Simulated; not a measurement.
# Reading a saddle point

A first-order saddle point of C₅H₁₅OSi, doublet, PBE0-D4/def2-TZVP, with one imaginary mode of 1434i cm⁻¹:

```
22
angstrom
H 1.5587 -0.1246 0.2109
C 0.8266 -1.0603 -0.1940
Si -0.8849 -0.3996 0.1785
C -1.1331 1.1821 -0.7923
C -1.0024 -0.0581 2.0137
C -2.1687 -1.6726 -0.3295
O 2.3274 0.8326 0.4979
C 2.9057 1.2876 -0.6787
H 1.0888 -1.1847 -1.2465
H 1.1681 -1.9172 0.3892
H -0.3863 1.9271 -0.5044
H -1.0442 1.0087 -1.8685
H -2.1228 1.6078 -0.6044
H -0.2317 0.6549 2.3178
H -1.9771 0.3617 2.2768
H -0.8639 -0.9724 2.5969
H -3.1769 -1.3035 -0.1200
H -2.0350 -2.6099 0.2165
H -2.1080 -1.8936 -1.3981
H 2.1693 1.6429 -1.4119
H 3.5609 0.5443 -1.1511
H 3.5293 2.1469 -0.3987
```

Basis: def2-TZVPP and def2-QZVPP; cores frozen in the correlated methods; orbitals are unrestricted. Extrapolation: Hartree–Fock as exp(−7.88 √X), correlation as X^−2.97.

(1) Which contacts change along the imaginary mode, and what lies on either side? (A judgement: the text doesn't fix the answer.)

(2) Which side is lower, and how far does the saddle lie above each? (Judge from chemistry; the value comes from the calculation.)

No T1 diagnostic of these runs exceeds 0.016. ⟨S²⟩ of the unrestricted Hartree–Fock references: 0.76 to 0.79 (a pure state has 0.75).

## Answers

(1) Computed: The step is C₄H₁₂Si (C[Si](C)(C)C) + CH₃O ([CH3][O]) → C₄H₁₁Si ([CH2][Si]([CH3])([CH3])[CH3]) + CH₄O ([CH3][OH]), with the molecules in contact on both sides. Shortening one way: H1–O7; lengthening the same way: H1–C2.
| pair | one side (Å) | saddle (Å) | other side (Å) |
| --- | --- | --- | --- |
| H1–O7 | 2.59 | 1.26 | 0.97 |
| H1–C2 | 1.09 | 1.26 | 2.19 |

(2) By the calculation: The side with H1–O7 short is lower by 0.297 eV; the saddle lies 0.768 eV above it and 0.471 eV above the other (CCSD(T) at an estimated basis limit (MP2 extrapolated from triple and quadruple zeta, plus CCSD(T) − MP2 in triple zeta); electronic energies).

Radical steps of this kind take place in plasma deposition and etching.

Labels in which every atom is bracketed show which atoms are joined, not bond orders.

For scale, one of the runs: CCSD(T)/def2-TZVPP, 438 basis functions, launched by `dft run in.yaml --threads 4 --pin off --events-out ev --progress --plain --max-ram 46080MiB --backend cuda --devices 0, --max-vram 37GiB`. Time: 2.4 min of wall clock on 4 CPU threads of an AMD EPYC 7R13 and a share of one NVIDIA H100; the host was shared. Peak host memory: 2.1 GiB.
